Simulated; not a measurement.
Computed with an electronic-structure code on PBE0-D4/def2-TZVP structures; ΔE is electronic, products minus reactants. CBS: MP2 limit from def2 TZ/QZ plus the TZ coupled-cluster correction, frozen cores. DFT in def2-TZVPP. One conformer a species, not always the lowest.

Consider the formal exchange of groups at a C–Si bond: `FC[SiH]([SiH3])Cl` + `CCN` → `NCCCF` + `[SiH3][SiH2]Cl`.

| level | ΔE (eV) |
| --- | --- |
| r2SCAN-D4 | 0.16 |
| CCSD(T)/def2-TZVPP | 0.10 |

Question: What does CCSD(T)/CBS give? (An estimate is asked.)

Answer: the program gave: +0.12 eV. The listed levels differ from it by 0.04, -0.02 eV.

Largest T1 diagnostic among the species: 0.011.

The D4 term adds +0.03 eV with B3LYP and +0.02 eV with PBE0; it sums over pairs of atoms, weighted by their polarisabilities, and B3LYP, whose exchange is more repulsive, gets the larger term. In def2-TZVPP, CCSD(T) changes the Hartree–Fock value by +0.07 eV (the triples alone add +0.01 eV) and MP2 changes it by +0.09 eV.

B3LYP here is the variant with VWN-RPA as its local correlation; programs differ in this.

CCSD(T)/CBS has its own doubt, a few kJ/mol and more with outer-core shells, so smaller differences from it don't rank the levels.

Wall times of runs on species here (8 to 13 atoms): PBE0-D4/def2-TZVPP single point (4 runs), 1.2 to 2.5 s each; PBE0-D4/def2-TZVP vibrational analysis (3 runs), 47 to 90 s each. They ran on 2 to 4 threads of AMD EPYC 9R45 or Intel Xeon Platinum 8581C (where recorded). Some hosts were shared, so the times are rough. The program was a development build.
